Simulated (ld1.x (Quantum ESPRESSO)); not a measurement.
**Pseudopotential generation for Ga (Z = 31): ultrasoft, PBEsol, scalar-relativistic.**

* Element: gallium
* Generator: ld1.x (Quantum ESPRESSO) 7.5
* Type: ultrasoft
* Functional: PBEsol
* Relativity: scalar-relativistic
* Frozen core: [Ar]
* Valence charge: 13
* Reference configuration: 3d10 4s2 4p1
* Partial waves: 4s (bound): rcut 1.50, rcutus 2.05 bohr; 4s channel at -0.15 Ry: rcut 1.50, rcutus 2.05 bohr; 4p (bound): rcut 2.30, rcutus 2.80 bohr; 4p channel at 1.95 Ry: rcut 2.30, rcutus 2.80 bohr; 3d (bound): rcut 1.00, rcutus 1.35 bohr; 3d channel at -0.8 Ry: rcut 1.00, rcutus 1.35 bohr; 4f channel at -0.2 Ry: rcut 2.15, rcutus 2.90 bohr
* Local potential: all-electron potential smoothed inside 1.70 bohr (lloc = -1)
* Core correction: none
* Augmentation charge: PSQ, radius 0.90 bohr

Problem. Is the overlap operator S = 1 + Σ q|β⟩⟨β| positive definite (Bessel basis up to 400 Ry)?

Solution. No: its lowest eigenvalue is -12.031, in the p channel, so the generalised eigenproblem breaks down once the basis is large enough.

Its largest configuration-test error is -150 meV (3d9 4s2 4p1). Test run stopped at test 5 of 7 (negative rho).

The ghost test of this file was not conclusive. Its overlap operator is not positive definite in a basis up to 400 Ry (lowest eigenvalue p -12.03, f -7.07), so the file is unfit for use: the generalised eigenproblem breaks down once the basis is large enough, and its test numbers describe a broken file.

The run behind this took 3 s (wall time) on one thread (processor not recorded).
